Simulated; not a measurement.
Q: Species: Md57+. Configuration: [Kr] 4d8. Calculated with a radial shooting solver on a logarithmic mesh with Libxc functionals: Dirac Kohn-Sham, exchange-only PBE, spin-unpolarised, spherical densities, finite nucleus; open shells fill j = l - 1/2 first; Fermi nuclear charge, rms radius 5.89 fm (estimated from 0.836 A^(1/3) + 0.57 fm).

Spin-orbit splittings of the eigenvalues, e(l+1/2) - e(l-1/2), with zeta = 2 splitting/(2l+1) and mean radii in bohr:

shell  occ.  splitting (eV)  zeta (eV)  <r> j=l-1/2  <r> j=l+1/2
2p        6            6161       4107      0.03876      0.05029
3p        6            1484      989.2       0.1179       0.1376
3d       10           284.4      113.7       0.1180       0.1236
4p        6           482.0      321.3       0.2527       0.2829
4d        8               ?          ?       0.2702       0.2782

Estimate the 4d splitting.

A: 92.67 eV (zeta = 37.07 eV).

The calculation behind this needed 0.13 s on one thread (processor not recorded).
